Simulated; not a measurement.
# What each rung costs, and what it gives

Saddle point of C2H6F2Si, closed shell (C₂H₆F₂Si (CC[SiH](F)F) → SiH₂F₂ ([F][SiH2][F]) + C₂H₄ (C=C); bonds formed: Si1–H4; bonds broken: Si1–C2, C3–H4), PBE0-D4/def2-TZVP structure:

Si1  (-0.871, 0.646, -0.274)
C2  (1.099, 0.032, -0.284)
C3  (0.496, -0.906, 0.575)
H4  (-1.037, -0.379, 0.911)
F5  (-2.000, 1.639, -0.862)
F6  (-1.150, -0.459, -1.445)
H7  (-0.416, 1.653, 0.722)
H8  (1.775, 0.763, 0.136)
H9  (1.278, -0.267, -1.311)
H10  (0.674, -0.865, 1.644)
H11  (0.151, -1.857, 0.188)
(Å)

Barriers are electronic and count from the start structure reached by relaxing down the imaginary mode.

Program: an electronic-structure code. Basis: as named in each row. Cores are frozen in the correlated methods. B3LYP uses VWN-RPA correlation. Extrapolation: Hartree–Fock as exp(−7.88 √X), correlation as X^−2.97.

Times are rough, for one single point on 8 threads of a shared host (Arm Neoverse V1).

The estimate by CCSD(T) at an estimated basis limit (MP2 extrapolated from triple and quadruple zeta, plus CCSD(T) − MP2 in triple zeta) is 83.71 kcal/mol.

| method | basis | time (s) | barrier (kcal/mol) | method less estimate |
| --- | --- | --- | --- | --- |
| HF | STO-3G | under 1 | 153.07 | 69.36 |
| PBE-D4 | STO-3G | under 1 | 107.06 | 23.35 |
| SPW92 | def2-SVP | under 1 | 70.21 | -13.50 |
| B3LYP-D4 | 6-31G | under 1 | 85.87 | 2.16 |
| PBE-D4 | def2-SVP | under 1 | 74.03 | -9.68 |
| PBE0-D4 | def2-SVP | under 1 | 79.65 | -4.05 |
| SPW92 | def2-TZVPP | under 1 | 69.55 | -14.16 |
| PBE-D4 | def2-TZVPP | 1 | 73.59 | -10.12 |
| BLYP-D4 | def2-TZVPP | 1 | 77.50 | -6.21 |
| BHLYP-D4 | def2-TZVPP | 1 | 88.20 | 4.49 |
| B3LYP-D4 | def2-TZVPP | 2 | 81.85 | -1.86 |
| PBE0-D4 | def2-TZVPP | 2 | 79.43 | -4.28 |
| CAM-B3LYP-D4 | def2-TZVPP | 2 | 84.43 | 0.72 |
| wB97M-V | def2-SVP | 2 | 81.74 | -1.97 |
| r2SCAN-D4 | def2-TZVPP | 2 | 76.95 | -6.76 |
| r2SCAN0-D4 | def2-TZVPP | 3 | 81.16 | -2.55 |
| RPA on PBE | def2-TZVPP | 3 | 82.30 | -1.41 |
| CCSD(T) | def2-SVP | 3 | 85.89 | 2.18 |
| B2PLYP | def2-TZVPP | 4 | 83.50 | -0.21 |
| PBE-QIDH | def2-TZVPP | 4 | 83.91 | 0.20 |
| wB97X-V | def2-TZVPP | 4 | 83.70 | -0.01 |
| wB97M-V | def2-TZVPP | 5 | 81.38 | -2.33 |
| B97M-V | def2-TZVPP | 5 | 78.63 | -5.08 |
| MP2 | def2-QZVPP | 12 | 85.23 | 1.52 |
| CCSD(T) | def2-TZVPP | 100 | 83.85 | 0.14 |

All methods are single points on the PBE0-D4 structures.

No T1 diagnostic of these runs exceeds 0.016.

Labels in which every atom is bracketed show which atoms are joined, not bond orders.
